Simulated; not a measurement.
A structure relaxed at PBE-D4/def2-SVP, charge 0, singlet:

```tsv
atom	x (Å)	y (Å)	z (Å)
Zr1	-0.235	-1.573	0.463
C2	-0.094	0.871	-0.121
C3	-0.862	1.856	0.682
O4	-1.945	2.308	0.365
O5	-0.203	2.195	1.820
C6	-0.608	0.217	-1.288
C7	0.411	-0.631	-1.794
C8	1.557	-0.508	-0.944
C9	1.250	0.424	0.086
H10	-0.783	2.836	2.284
H11	-1.621	0.358	-1.685
H12	0.331	-1.285	-2.671
H13	2.505	-1.051	-1.059
H14	1.907	0.740	0.904
Cl15	1.168	-1.995	2.319
Cl16	-0.394	-3.624	-0.703
Cl17	-2.382	-1.138	1.341
```

Problem. Give its formula.

Solution. C₆H₅Cl₃O₂Zr.

Problem. Summarise the bond lengths by kind (pairs closer than 1.2 times the sum of covalent radii, bridged metal pairs left out).

Solution. 6 × C–C 1.42 to 1.49 Å; 5 × C–Zr 2.51 to 2.53 Å; 3 × Cl–Zr 2.36 Å; 2 × C–O 1.22 to 1.36 Å; 4 × C–H 1.10 Å; 1 × H–O 0.98 Å. The metal has 8 neighbours: C 2.52 Å, C 2.53 Å, C 2.53 Å, C 2.51 Å, C 2.52 Å, Cl 2.36 Å, Cl 2.36 Å, Cl 2.36 Å.

In the def2 sets Zr takes a core potential; there is no spin–orbit coupling.

The PBE-D4/def2-SVP relaxation behind this (17 atoms in its input) took 65 s of wall time on one NVIDIA H100 GPU, with 2 threads of AMD EPYC 7R13. The host and GPU were shared with other jobs. The program was a development build.
